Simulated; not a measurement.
Reactions of `C#CC[CH2][GeH3]`.

Calculated with an electronic-structure code (gas phase, PBE0-D4/def2-TZVP geometries, no zero-point term in ΔE). CCSD(T)/CBS is the MP2 limit (def2-TZVPP, def2-QZVPP) plus CCSD(T) − MP2 in def2-TZVPP, frozen cores. This one scheme is used for every species. Functionals use def2-TZVPP. For Ge, Se outer-core shells are correlated without core-valence functions, which leaves a few kJ/mol of doubt a bond. Scalar relativity is left out up to krypton. One conformer a species, not always the lowest.

```csv
reaction,ωB97M-V (kJ/mol),PBE0-D4 (kJ/mol),CCSD(T)/CBS(def2) (kJ/mol)
`C#CC[CH2][GeH3]` + `CCBCC` → `CC[BH][GeH3]` + `C#CCCCC`,26,22,23
`C#CC[CH2][GeH3]` + `NCN` → `C#CNCN` + `C[CH2][GeH3]`,23,17,30
`C#CC[CH2][GeH3]` + `C#CN` → `C#CCNC#C` + `[CH3][GeH3]`,23,23,26
`C#CC[CH2][GeH3]` + `CCCCC` → `C#CCCCCCCC` + GeH₄,16,17,20
`C#CC[CH2][GeH3]` + `[OH][GeH2][F]` → `[F][GeH2][O][GeH3]` + `C#CCC`,-53,-48,-51
`C#CC[CH2][GeH3]` + `O=C[SeH]` → `O=C[Se][GeH3]` + `C#CCC`,-88,-90,-86
`C#CC[CH2][GeH3]` + `F[SiH2]F` → `C#C[SiH](F)F` + `C[CH2][GeH3]`,-61,-57,-62
`C#CC[CH2][GeH3]` + `C=C` → `C=C[CH2][GeH3]` + `C#CC`,-20,-24,-18
`C#CC[CH2][GeH3]` + H₂ → GeH₄ + `C#CCC`,-44,-44,-37
`C#CC[CH2][GeH3]` + H₂Se → `[GeH3][SeH]` + `C#CCC`,-77,-81,-73
```

Largest T1 diagnostic: 0.015, for `O=C[SeH]`.

Wall-clock times of runs on species here: PBE0-D4/def2-TZVP vibrational analysis (18 runs), 0.15 s to 6.5 min each. They ran on 2 to 4 threads of various AMD EPYC, Arm Neoverse and Intel Xeon processors (where recorded), plus one NVIDIA H100 GPU for one of the runs. Some shared hosts and GPUs; development build.
